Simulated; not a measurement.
Rn XLIX, configuration [Kr] 4d2. All-electron calculation, Dirac Kohn-Sham, BLYP, spin-unpolarised, spherical densities, finite nucleus; open shells fill j = l - 1/2 first; Fermi nuclear charge, rms radius 5.6915 fm. Program: a radial shooting solver on a logarithmic mesh with Libxc functionals.

Unscreened Slater integrals over Kohn-Sham orbitals (hartree). Large and small components are both included. Empty in this configuration: 4d5/2.

| integral | value |
|---|---|
| F0(4d3/2,4d3/2) | 2.7082 |
| F2(4d3/2,4d3/2) | 1.3696 |
| F0(4d3/2,4p3/2) | 2.6480 |
| F2(4d3/2,4p3/2) | 1.3400 |
| G1(4d3/2,4p3/2) | 1.6137 |
| G3(4d3/2,4p3/2) | 1.0451 |
| F0(4d3/2,4p1/2) | 2.7484 |
| G1(4d3/2,4p1/2) | 1.7580 |
| F0(4d3/2,4s1/2) | 2.7280 |
| G2(4d3/2,4s1/2) | 1.3405 |
| F0(4d3/2,4d5/2) | 2.6806 |
| F2(4d3/2,4d5/2) | 1.3572 |
| G2(4d3/2,4d5/2) | 1.3471 |
| G4(4d3/2,4d5/2) | 0.91933 |
| F0(4p3/2,4p3/2) | 2.6023 |
| F2(4p3/2,4p3/2) | 1.3455 |
| F0(4p3/2,4p1/2) | 2.6929 |
| G2(4p3/2,4p1/2) | 1.3370 |
| F0(4p3/2,4s1/2) | 2.6746 |
| G1(4p3/2,4s1/2) | 1.7716 |
| F0(4p3/2,4d5/2) | 2.6232 |
| F2(4p3/2,4d5/2) | 1.3334 |
| G1(4p3/2,4d5/2) | 1.6309 |
| G3(4p3/2,4d5/2) | 1.0525 |
| F0(4p1/2,4p1/2) | 2.7997 |
| F0(4p1/2,4s1/2) | 2.7770 |
| G1(4p1/2,4s1/2) | 1.8416 |
| F0(4p1/2,4d5/2) | 2.7194 |
| G3(4p1/2,4d5/2) | 1.1025 |
| F0(4s1/2,4s1/2) | 2.7574 |
| F0(4s1/2,4d5/2) | 2.7002 |
| G2(4s1/2,4d5/2) | 1.3350 |
| F0(4d5/2,4d5/2) | 2.6542 |
| F2(4d5/2,4d5/2) | 1.3470 |
| F4(4d5/2,4d5/2) | 0.91885 |

The run behind this took 0.09 s on one thread (processor not recorded).
